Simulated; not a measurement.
Problem. These are the eigenvalues of the occupied orbitals of an atom or ion with whole-number occupations (hartree). All-electron calculation, scalar-relativistic Kohn-Sham, r2SCAN, spin-polarised, spherical densities, finite nucleus; meta-GGA in the generalised Kohn-Sham scheme; Fermi nuclear charge, rms radius of each element as measured or else 0.836 A^(1/3) + 0.57 fm. Program: a radial shooting solver on a logarithmic mesh with Libxc functionals.

1s up: -6249.431
1s down: -6249.431
2s up: -1246.271
2s down: -1246.265
2p up: -965.9136
2p down: -965.9082
3s up: -330.6606
3s down: -330.6599
3p up: -255.1206
3p down: -255.1198
3d up: -204.5278
3d down: -204.5244
4s up: -92.59730
4s down: -92.59312
4p up: -68.04901
4p down: -68.04590
4d up: -48.68263
4d down: -48.67838
4f up: -30.04259
4f down: -30.03829
5s up: -23.26015
5s down: -23.24790
5p up: -15.27393
5p down: -15.26419
5d up: -8.38367
5d down: -8.37531
6s up: -4.34521
6s down: -4.30660
6p up: -2.36897
6p down: -2.27384
5f up: -2.04762
5f down: -2.02608
7s up: -0.89515
6d up: -0.85211

Which element is it, and in what charge state? The configuration may be excited. Open shells, if any, are filled with parallel spins first.

Solution. Z = 107, bohrium, charge +2: Bh2+ in [Rn] 5f14 6d4 7s1. The list shows which subshells hold electrons but not how many an open one holds; the 1s level, -6249.4 hartree, gives Z - s = 111.8 by -(Z - s)^2/2, which with screening and relativity narrows Z to a few neighbours, and the depths of the outer levels then fix element, charge and occupations together.

Run time: the calculation behind this needed 0.43 s (wall time) on one thread of Arm Neoverse N1. The host was shared, so the time is rough.
